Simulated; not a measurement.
Reactions of CH$_{8}$AlBOSi (`CO[B]([AlH2])[SiH3]`).

Computed with an electronic-structure code on PBE0-D4/def2-TZVP structures; ΔE is electronic, products minus reactants. CCSD(T)/CBS is the MP2 limit (def2-TZVPP, def2-QZVPP) plus CCSD(T) − MP2 in def2-TZVPP, frozen cores. This one scheme is used for every species. Functionals use def2-TZVPP. B3LYP here is the variant with VWN-RPA as its local correlation; programs differ in this. def2 core potentials past Kr. For Ge, I outer-core shells are correlated without core-valence functions, which leaves a few kJ/mol of doubt a bond. Scalar relativity is left out up to krypton. One conformer a species, not always the lowest.

```tsv
reaction	CCSD(T)/CBS(def2) (kJ/mol)
`CO[B]([AlH2])[SiH3]` + `O[SiH3]` → `[AlH2][B]([SiH3])O[SiH3]` + CH₃OH	?
`CO[B]([AlH2])[SiH3]` + `C[SiH2][GeH2][OH]` → `C[SiH2][B]([AlH2])[SiH3]` + `C[O][GeH2][OH]`	94
`CO[B]([AlH2])[SiH3]` → `[BH2][AlH][O][SiH2]C`	-234
`CO[B]([AlH2])[SiH3]` + HI → `COB([SiH3])I` + `[AlH3]`	-112
`CO[B]([AlH2])[SiH3]` + H₂ → `[AlH3]` + `COB[SiH3]`	?
`CO[B]([AlH2])[SiH3]` + `CC[Si]O[SiH3]` → `[AlH2][B]([SiH3])O[SiH3]` + `CC[Si]OC`	18
`CO[B]([AlH2])[SiH3]` → `CO[SiH2][BH][AlH2]`	42
`CO[B]([AlH2])[SiH3]` + `C[SiH3]` → `C[SiH2][B]([AlH2])[SiH3]` + CH₃OH	122
`CO[B]([AlH2])[SiH3]` + `[SiH3][GeH3]` → `[AlH2][SiH2][GeH3]` + `COB[SiH3]`	?
`CO[B]([AlH2])[SiH3]` + SiH₄ → `[AlH2][B]([SiH3])[SiH3]` + CH₃OH	121
```

**Question.** Fill in the missing values. (An estimate is asked.)

**Answer.** The calculation gave: `CO[B]([AlH2])[SiH3]` + `O[SiH3]` → `[AlH2][B]([SiH3])O[SiH3]` + CH₃OH: +7.1 kJ/mol; `CO[B]([AlH2])[SiH3]` + H₂ → `[AlH3]` + `COB[SiH3]`: -55.5 kJ/mol; `CO[B]([AlH2])[SiH3]` + `[SiH3][GeH3]` → `[AlH2][SiH2][GeH3]` + `COB[SiH3]`: -52.2 kJ/mol.

Largest T1 diagnostic: 0.015, for `CO[B]([AlH2])[SiH3]`.

Wall-clock times of runs on species here (2 to 15 atoms): PBE0-D4/def2-TZVPP single point (21 runs), 0.05 to 11 s each; MP2/def2-QZVPP single point (15 runs), 4.3 to 60 s each; PBE0-D4/def2-TZVP relaxation (21 runs), 0.15 s to 4 min each; CCSD(T)/def2-TZVPP single point (21 runs), 0.1 s to 19 min each. They ran on 2 to 4 threads of various Arm Neoverse and Intel Xeon processors (where recorded). Some hosts were shared with other jobs. The program was a development build.
